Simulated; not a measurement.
`C=N[SiH2]C` + `O[SiH3]` → `C=N[SiH2]O[SiH3]` + CH₄ at 500 K and 1 bar (ligand exchange at the Si–C bond).

Calculated with an electronic-structure code (gas phase, PBE0-D4/def2-TZVP geometries, no zero-point term in ΔE). CCSD(T)/CBS adds triple-zeta CCSD(T) − MP2 to the extrapolated MP2 energy (def2 sets, frozen cores). This one scheme is used for every species. One conformer a species, not always the lowest.

| species | CCSD(T)/CBS energy (Eh) | H − E (kJ/mol) | S (J/(mol·K)) |
| --- | --- | --- | --- |
| `C=N[SiH2]C` | -424.09492 | 263.9 | 380.9 |
| `O[SiH3]` | -366.69042 | 127.4 | 292.9 |
| `C=N[SiH2]O[SiH3]` | -750.37116 | 258.2 | 459.1 |
| CH₄ | -40.46206 | 135.6 | 206.8 |

H − E and S are ideal-gas, rigid-rotor, harmonic terms from PBE0-D4/def2-TZVP, for one conformer and one mirror image of each species. 1 Eh = 2625.50 kJ/mol, R = 8.31446 J/(mol·K).

Question: By hand: ΔE, ΔH, ΔS and ΔG.

Answer: ΔE = (-750.37116) + (-40.46206) − (-424.09492) − (-366.69042) = -0.04788 Eh = -125.7 kJ/mol. Δ(H − E) = 258.2 + 135.6 − 263.9 − 127.4 = 2.5, so ΔH = -123.2 kJ/mol. ΔS = 459.1 + 206.8 − 380.9 − 292.9 = -7.9 J/(mol·K). ΔG = -123.2 − 500 × (-7.9)/1000 = -119.2 kJ/mol.

Question: By hand: the equilibrium constant, and the temperature at which ΔG would vanish if ΔH and ΔS stayed fixed.

Answer: log₁₀ K = −ΔG/(RT ln 10) = 12.5. ΔG = 0 at ΔH/ΔS = 15595 K, far beyond where these terms or the molecules hold.

The number of gas molecules stays the same, so ΔS is small and ΔH decides. A doubt of 5 kJ/mol in ΔE shifts log₁₀ K by 0.5 here. Other conformers and mirror images would add mixing entropy, several J/(mol·K) or more a flexible species. Modes under 60 cm⁻¹, often nearly free rotors, make the harmonic entropy too high. These are equilibria of isolated gas molecules and say nothing of rates. Largest T1 diagnostic: 0.013 (customary marks: 0.02 for closed shells, 0.045 for open ones).

Wall-clock times of runs on species here (5 to 12 atoms): PBE0-D4/def2-TZVP relaxation (4 runs), 0.85 s to 3.2 min each; PBE0-D4/def2-TZVP vibrational analysis (4 runs), 1.7 s to 2 min each. They ran on 2 to 4 threads of Arm Neoverse V1 (where recorded). Some hosts were shared, so the times are rough. The program was a development build.
